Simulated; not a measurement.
Results of a calculation; reference values are marked as such.
Task: These are the eigenvalues of the occupied orbitals of an atom or ion with whole-number occupations (hartree). Code: a radial shooting solver on a logarithmic mesh with Libxc functionals. Model: scalar-relativistic Kohn-Sham, XLYP, spin-polarised, spherical densities, point nucleus.

orbital  eigenvalue
1s up     -4157.042
1s down   -4157.038
2s up     -775.4387
2s down   -775.4370
2p up     -646.4782
2p down   -646.4755
3s up     -196.3401
3s down   -196.3344
3p up     -160.4611
3p down   -160.4550
3d up     -128.9143
3d down   -128.9092
4s up     -50.95861
4s down   -50.95265
4p up     -39.23930
4p down   -39.23360
4d up     -27.30048
4d down   -27.29426
4f up     -14.58157
4f down   -14.57386
5s up     -12.58041
5s down   -12.55912
5p up      -8.97974
5p down    -8.95427
5d up      -5.15069
5d down    -5.11577
6s up      -3.30118
6s down    -3.22449
6p up      -2.35123
6p down    -2.27581
5f up      -1.70793
7s up      -1.23049
7s down    -1.21429

Which element is it, and in what charge state? The configuration may be excited. Open shells, if any, are filled with parallel spins first.

Result: Z = 91, protactinium, charge +4: Pa4+ in [Hg] 5f1 6p4 7s2. The list shows which subshells hold electrons but not how many an open one holds; the 1s level, -4157 hartree, gives Z - s = 91.2 by -(Z - s)^2/2, which with screening and relativity narrows Z to a few neighbours, and the depths of the outer levels then fix element, charge and occupations together.

Cost: the calculation behind this took 0.41 s (wall time) on one thread (processor not recorded).
